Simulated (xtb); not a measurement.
ClTl, charge -1, doublet, geometry from GFN2-xTB (such geometries of metal compounds can be far from the true shape) (a state made from the parent by changing its charge; the spin is typed, not shown lowest). Base run: GFN2-xTB run with xtb 6.7.1.

Here is a job for xtb.
```
$ xtb mol.xyz --gfn 2 --chrg -1 --uhf 1 --json

# file mol.xyz
2

Tl    -0.00000000    -0.00000000    -0.47641043
Cl     0.00000000     0.00000000     2.26995558
```

Variants of this job, named by their change:

```json
[
 {"change": "base", "ΔE vs base (eV)": "0.00", "SCF cycles": "9"},
 {"change": "charge = -1; multiplicity = 4", "ΔE vs base (eV)": "6.67", "SCF cycles": "14"},
 {"change": "charge = -1; multiplicity = 6", "ΔE vs base (eV)": "18.92", "SCF cycles": "19"},
 {"change": "charge = -2; multiplicity = 1", "ΔE vs base (eV)": "1.36", "SCF cycles": "11"},
 {"change": "charge = 0; multiplicity = 1", "ΔE vs base (eV)": "2.26", "SCF cycles": "10"},
 {"change": "charge = 0; multiplicity = 3", "ΔE vs base (eV)": "9.54", "SCF cycles": "14"},
 {"change": "charge = 1; multiplicity = 2", "ΔE vs base (eV)": "15.58", "SCF cycles": "14"}
]
```

All states are at the same geometry, so the differences are vertical. In GFN-xTB differences between charges lack an empirical shift and aren't ionisation energies, and spin states lack spin polarisation.
